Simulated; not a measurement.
Total energies of `FCCCC(F)F`.

```xyz
14

F     0.323   -0.946   -1.817
C    -0.223    0.322   -1.676
C    -0.812    0.507   -0.301
C     0.195    0.449    0.839
C     0.672   -0.939    1.178
F     1.537   -0.873    2.227
F    -0.380   -1.707    1.579
H    -0.990    0.434   -2.448
H     0.580    1.043   -1.866
H    -1.604   -0.230   -0.141
H    -1.296    1.489   -0.295
H    -0.247    0.855    1.754
H     1.076    1.056    0.608
H     1.171   -1.462    0.360
```

Total charge 0; spin multiplicity 1. Geometry: relaxed with PBE0-D4/def2-TZVP. It is one conformer, not always the lowest. Basis def2-TZVPP.

RPA on PBE orbitals: Hartree–Fock energy of these orbitals -453.98043 Eh, correlation -2.23637 Eh (frozen core).

```json
{"functional": "LDA (SPW92)", "kind": "LDA", "energy without D4 (Eh)": "-452.99995", "D4 term (kJ/mol)": "–"}
{"functional": "PBE", "kind": "GGA", "energy without D4 (Eh)": "-455.86679", "D4 term (kJ/mol)": "-24.5"}
{"functional": "revPBE", "kind": "GGA", "energy without D4 (Eh)": "-456.20891", "D4 term (kJ/mol)": "-85.6"}
{"functional": "BLYP", "kind": "GGA", "energy without D4 (Eh)": "-456.25529", "D4 term (kJ/mol)": "-54.6"}
{"functional": "r2SCAN", "kind": "meta-GGA", "energy without D4 (Eh)": "-456.14634", "D4 term (kJ/mol)": "-6.5"}
{"functional": "B97M-V", "kind": "meta-GGA with VV10", "energy without D4 (Eh)": "-456.26015", "D4 term (kJ/mol)": "–"}
{"functional": "PBE0", "kind": "global hybrid, 25 % exact exchange", "energy without D4 (Eh)": "-455.89038", "D4 term (kJ/mol)": "-20.5"}
{"functional": "B3LYP", "kind": "global hybrid, 20 %", "energy without D4 (Eh)": "-456.37151", "D4 term (kJ/mol)": "-38.7"}
{"functional": "r2SCANh", "kind": "meta-GGA hybrid, 10 %", "energy without D4 (Eh)": "-456.12444", "D4 term (kJ/mol)": "-6.7"}
{"functional": "r2SCAN0", "kind": "meta-GGA hybrid, 25 %", "energy without D4 (Eh)": "-456.09329", "D4 term (kJ/mol)": "-7.3"}
{"functional": "HSE06 (plane-wave form)", "kind": "screened hybrid", "energy without D4 (Eh)": "-455.86901", "D4 term (kJ/mol)": "-18.9"}
{"functional": "BHLYP", "kind": "global hybrid, 50 %", "energy without D4 (Eh)": "-456.15762", "D4 term (kJ/mol)": "-26.1"}
{"functional": "CAM-B3LYP", "kind": "range-separated hybrid", "energy without D4 (Eh)": "-456.21402", "D4 term (kJ/mol)": "-20.4"}
{"functional": "LC-ωPBE", "kind": "long-range corrected hybrid", "energy without D4 (Eh)": "-456.11146", "D4 term (kJ/mol)": "–"}
{"functional": "ωB97X-V", "kind": "range-separated hybrid GGA with VV10", "energy without D4 (Eh)": "-456.22536", "D4 term (kJ/mol)": "–"}
{"functional": "ωB97M-V", "kind": "range-separated hybrid meta-GGA with VV10", "energy without D4 (Eh)": "-456.21416", "D4 term (kJ/mol)": "–"}
{"functional": "B2PLYP", "kind": "double hybrid", "energy without D4 (Eh)": "-456.05982", "D4 term (kJ/mol)": "–"}
{"functional": "PBE-QIDH", "kind": "double hybrid", "energy without D4 (Eh)": "-455.83416", "D4 term (kJ/mol)": "–"}
```

B3LYP takes the VWN-RPA correlation (the form of Gaussian; ORCA's B3LYP/G). HSE06 is the plane-wave form, built on full-range PBE exchange. The double hybrids freeze the cores in their second-order part.

LC-ωPBE has ω = 0.4 bohr⁻¹.

Wall times of runs on this molecule (14 atoms): LC-wPBE/def2-TZVPP single point, 3.8 s; PBE0-D4/def2-TZVPP single point, 4.6 s; wB97X-V/def2-TZVPP single point, 12 s; wB97M-V/def2-TZVPP single point, 17 s; PBE0-D4/def2-TZVP relaxation, 39 s; PBE0-D4/def2-TZVP vibrational analysis, 5.3 min. They ran on 4 threads of Arm Neoverse V2. The hosts were shared, so the times are rough. The program was a development build.
